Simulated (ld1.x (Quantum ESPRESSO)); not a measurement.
## Building the ultrasoft potential for krypton (Kr) (PBE, scalar-relativistic).

The input file (ld1.x (Quantum ESPRESSO) 7.5):

```
&input
   title='Kr', zed=36., rel=1, dft='PBE', iswitch=3,
   config='[Ar] 3d10 4s2 4p5',
   nld=3, rlderiv=1.40, eminld=-9.0, emaxld=5.0, deld=0.04
 /
 &inputp
   pseudotype=3, tm=.true., lloc=-2, rcloc=1.05,
   nlcc=.true., rcore=0.70,
   which_augfun='PSQ', rmatch_augfun=0.60,
   file_pseudopw='Kr.UPF', file_wfcaegen='ae.wfc', file_wfcncgen='nc.wfc', file_beta='beta', file_chi='chi', file_wfcusgen='us.wfc'
 /
6
4S  1  0   2.00   0.00  1.15  1.30  0.0
4S  1  0   0.00  -2.20  1.15  1.30  0.0
4P  2  1   5.00   0.00  0.85  1.15  0.0
4P  2  1   0.00  -1.00  0.85  1.15  0.0
3D  3  2  10.00   0.00  0.60  0.75  0.0
3D  3  2   0.00  -5.60  0.60  0.75  0.0
 &test
   configts(1)='3d10 4s2 4p5'
 /
```

Command:

```bash
ld1.x < Kr.in > Kr.out
```

Output (shortened: banner, matrices, multipoles, cross overlaps and the repeated all-electron block are left out):

```
[... start of the log left out ...]
     s(3S/3S) =  1.000000  <r> =   0.5303  <r2> =    0.3232  r(max) =   0.4684
     s(3P/3P) =  1.000000  <r> =   0.5405  <r2> =    0.3418  r(max) =   0.4625
     s(3D/3D) =  1.000000  <r> =   0.5554  <r2> =    0.3801  r(max) =   0.4133
     s(4S/4S) =  1.000000  <r> =   1.5376  <r2> =    2.6966  r(max) =   1.3218
     s(4P/4P) =  1.000000  <r> =   1.8285  <r2> =    3.8726  r(max) =   1.5166

     ------------------------ End of All-electron run ------------------------

     --------------------- Generating US pseudopotential ---------------------

      Generating local potential from pseudized AE potential:
      Matching radius rcloc =   1.0500
      Enforcing V''(0)=0 (lloc=-2)

      Local pseudo, rcloc= 1.042 Estimated cut-off energy=    29.64 Ry

      Computing core charge for nlcc:

       r > 0.71 : true rho core
       r < 0.71 : rho core = a sin(br)/r    a=  23.75  b=   3.67

      Integrated core pseudo-charge :   6.35
      Wfc-us  4S rcutus= 1.305  Estimated cut-off energy=    25.86 Ry
      Wfc-us  4S rcutus= 1.305  Estimated cut-off energy=    26.25 Ry
      Wfc-us  4P rcutus= 1.152  Estimated cut-off energy=    52.40 Ry
      Wfc-us  4P rcutus= 1.152  Estimated cut-off energy=    52.86 Ry
      Wfc-us  3D rcutus= 0.753  Estimated cut-off energy=   205.83 Ry
      Wfc-us  3D rcutus= 0.753  Estimated cut-off energy=   213.96 Ry
      l=   2 integral=    0.000004051 r(ikk)     1.109579441

 %%%%%%%%%%%%%%%%%%%%%%%%%%%%%%%%%%%%%%%%%%%%%%%%%%%%%%%%%%%%%%%%%%%%%%%%%%%%%%
     Error in routine compute_chi (1):
     chi too large beyond r_c
 %%%%%%%%%%%%%%%%%%%%%%%%%%%%%%%%%%%%%%%%%%%%%%%%%%%%%%%%%%%%%%%%%%%%%%%%%%%%%%

     stopping ...
```

The run stopped because the function χ = (ε − T − V_loc)φ does not vanish beyond the cutoff radius.

The run took about 0.13 s on one core of a shared server CPU.
